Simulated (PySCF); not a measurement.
PySCF 2.14 output of a UHF calculation on a single atom or ion in cc-pVDZ-X2C, with the spin-free X2C one-electron Hamiltonian (Gaussian nucleus):

```
SCF conv_tol = 1e-09
number electrons alpha = 52  beta = 43
cycle= 1 E= -31218.6733494732  delta_E= -0.00178  |g|= 0.0122  |ddm|= 0.0972
cycle= 2 E= -31218.6739558549  delta_E= -0.000606  |g|= 0.00855  |ddm|= 0.0926
cycle= 3 E= -31218.6745248944  delta_E= -0.000569  |g|= 0.00606  |ddm|= 0.147
cycle= 4 E= -31218.6750333077  delta_E= -0.000508  |g|= 0.00241  |ddm|= 0.249
cycle= 5 E= -31218.6750683307  delta_E= -3.5e-05  |g|= 0.000881  |ddm|= 0.0554
cycle= 6 E= -31218.6750708677  delta_E= -2.54e-06  |g|= 0.000218  |ddm|= 0.0305
cycle= 7 E= -31218.675071026  delta_E= -1.58e-07  |g|= 6.76e-05  |ddm|= 0.0104
cycle= 8 E= -31218.6750710408  delta_E= -1.47e-08  |g|= 9.63e-06  |ddm|= 0.0046
cycle= 9 E= -31218.6750710409  delta_E= -1.82e-10  |g|= 1.49e-06  |ddm|= 0.000774
converged SCF energy = -31218.6750710409  <S^2> = 24.756941  2S+1 = 10.001388
```

The run itself started from symmetry-adapted Hartree-Fock orbitals and held the occupation by maximum overlap, so the iterations belong to that start.

Q: Which element, charge and spin multiplicity is this?

A: Cm⁺ (curium, charge +1), multiplicity 10; the state was [Rn] 5f7 7s1 7p1, high-spin 10P determinant (an excited configuration).

Spin-orbit coupling, absent here, splits the open shell strongly.
